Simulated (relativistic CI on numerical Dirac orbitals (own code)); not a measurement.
# Pa⁶⁷⁺: q coefficients and field-shift factors

Method of calculation: Dirac-Coulomb-Breit CI, KLI orbitals optimised for each configuration, derivatives by finite differences, unscaled Slater integrals, QED left out (own radial code, finite nucleus).

CI space (outside the closed core [Ne]): 3s²3p⁶3d⁶, 3s²3p⁵3d⁷, 3s²3p⁴3d⁸, 3s3p⁶3d⁷, 3p⁶3d⁸, 3s3p⁵3d⁸, 3s²3p⁶3d⁵4s, 3s²3p⁶3d⁵4p. Levels of other configurations are missing.

With x = (α/α₀)² − 1 an excitation energy changes as ω = ω₀ + qx; K = 2q/ω₀ is the relative enhancement. Terms are leading LS components, so labels can repeat. The field-shift factor is F = δν/δ⟨r²⟩ for the transition from the lowest level.

Lowest level 3s²3p⁶3d⁶ ³F4.

| Level | ω₀ (cm⁻¹) | q (cm⁻¹) | K | F (GHz/fm²) |
| --- | --- | --- | --- | --- |
| 3s²3p⁶3d⁶ ³P2 | 90269 | 17850 | 0.395 | -0.731 |
| 3s²3p⁶3d⁶ ³P0 | 305466 | 56290 | 0.369 | 6 |
| 3s²3p⁶3d⁶ ⁵D3 | 1437446 | 1.565e+06 | 2.18 | 102 |
| 3s²3p⁶3d⁶ ⁵D4 | 1438650 | 1.545e+06 | 2.15 | 102 |
| 3s²3p⁶3d⁶ ⁵D1 | 1492577 | 1.576e+06 | 2.11 | 103 |
| 3s²3p⁶3d⁶ ³H6 | 1513375 | 1.513e+06 | 2 | 103 |
| 3s²3p⁶3d⁶ ³G5 | 1518243 | 1.528e+06 | 2.01 | 103 |
| 3s²3p⁶3d⁶ ³F2 | 1601719 | 1.555e+06 | 1.94 | 101 |
| 3s²3p⁶3d⁶ ³D3 | 1617712 | 1.55e+06 | 1.92 | 103 |
| 3s²3p⁶3d⁶ ³P0 | 1708417 | 1.548e+06 | 1.81 | 103 |
| 3s²3p⁶3d⁶ ¹G4 | 1770181 | 1.557e+06 | 1.76 | 107 |
| 3s²3p⁶3d⁶ ³P1 | 1787966 | 1.584e+06 | 1.77 | 106 |
| 3s²3p⁶3d⁶ ¹D2 | 1792570 | 1.583e+06 | 1.77 | 107 |

At this charge energies of transitions that change n are usually good to better than 1 %, and those within a shell (Δn = 0) to a few per cent.
